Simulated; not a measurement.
Reactions of CH₆BClFNSi (`BC(F)(Cl)[SiH2]N`).

Gas-phase electronic energies from the program, PBE0-D4/def2-TZVP geometries. CBS: MP2 limit from def2 TZ/QZ plus the TZ coupled-cluster correction, frozen cores. This one scheme is used for every species, atoms too. No spin–orbit coupling; open shells (•) take unrestricted orbitals. Spin–orbit coupling would lower the free atoms: a little for B, C, Cl, F, Si. For Ge outer-core shells are correlated without core-valence functions, so the limit isn't a true one: a few kJ/mol of doubt a bond, and 10 to 20 or more in all where bonds break to atoms. Scalar relativity is left out up to krypton. Each species was taken in one conformer, which may not be the lowest. Close contacts that the SMILES don't draw, and that count in the energies: Cl···B 2.10 Å in `BC(F)(Cl)[SiH2]N`; Cl···B 2.15 Å in `BC(F)Cl`; O···B 1.81 Å in `BC(O)(F)Cl`.

```json
{"reaction": "`BC(F)(Cl)[SiH2]N` → B• + C• + Cl• + F• + 6 H• + N• + Si•", "CCSD/CBS(def2) (kJ/mol)": "4019", "CCSD(T)/CBS(def2) (kJ/mol)": "4090"}
{"reaction": "`BC(F)(Cl)[SiH2]N` + `CCO` → `CCO[SiH2]N` + `BC(F)Cl`", "CCSD/CBS(def2) (kJ/mol)": "-116", "CCSD(T)/CBS(def2) (kJ/mol)": "-112"}
{"reaction": "`BC(F)(Cl)[SiH2]N` + `N[Si](O)(Cl)Cl` → `N[SiH2]O[Si](N)(Cl)Cl` + `BC(F)Cl`", "CCSD/CBS(def2) (kJ/mol)": "-137", "CCSD(T)/CBS(def2) (kJ/mol)": "-133"}
{"reaction": "`BC(F)(Cl)[SiH2]N` → `BC(F)Cl` + `N[SiH]`", "CCSD/CBS(def2) (kJ/mol)": "151", "CCSD(T)/CBS(def2) (kJ/mol)": "155"}
{"reaction": "`BC(F)(Cl)[SiH2]N` + H₂ → `BC(F)Cl` + `N[SiH3]`", "CCSD/CBS(def2) (kJ/mol)": "-24", "CCSD(T)/CBS(def2) (kJ/mol)": "-17"}
{"reaction": "`BC(F)(Cl)[SiH2]N` + `N[SiH](N)O` → `N[SiH2]N[SiH](N)O` + `BC(F)Cl`", "CCSD/CBS(def2) (kJ/mol)": "-83", "CCSD(T)/CBS(def2) (kJ/mol)": "-82"}
{"reaction": "`BC(F)(Cl)[SiH2]N` + `O[SiH3]` → `N[SiH2]O[SiH3]` + `BC(F)Cl`", "CCSD/CBS(def2) (kJ/mol)": "-133", "CCSD(T)/CBS(def2) (kJ/mol)": "-128"}
{"reaction": "`BC(F)(Cl)[SiH2]N` + H₂O → `BC(O)(F)Cl` + `N[SiH3]`", "CCSD/CBS(def2) (kJ/mol)": "77", "CCSD(T)/CBS(def2) (kJ/mol)": "80"}
{"reaction": "`BC(F)(Cl)[SiH2]N` + `NCN` → `NCN[SiH2]N` + `BC(F)Cl`", "CCSD/CBS(def2) (kJ/mol)": "-67", "CCSD(T)/CBS(def2) (kJ/mol)": "-64"}
{"reaction": "`BC(F)(Cl)[SiH2]N` + `[OH][GeH3]` → `N[SiH2][O][GeH3]` + `BC(F)Cl`", "CCSD/CBS(def2) (kJ/mol)": "-129", "CCSD(T)/CBS(def2) (kJ/mol)": "-124"}
```

Largest T1 diagnostic: 0.015, for `N[SiH]`.

Wall-clock times of runs on species here (2 to 15 atoms): PBE0-D4/def2-TZVP relaxation (19 runs), 0.15 s to 3.9 min each on 2 to 4 threads, plus one NVIDIA H100 GPU for 4 of the runs; PBE0-D4/def2-TZVP vibrational analysis (12 runs), 0.15 s to 2.7 min each on 2 to 4 threads. They ran on various AMD EPYC, Arm Neoverse and Intel Xeon processors (where recorded). Some hosts and some GPUs were shared, and the program was a development build.
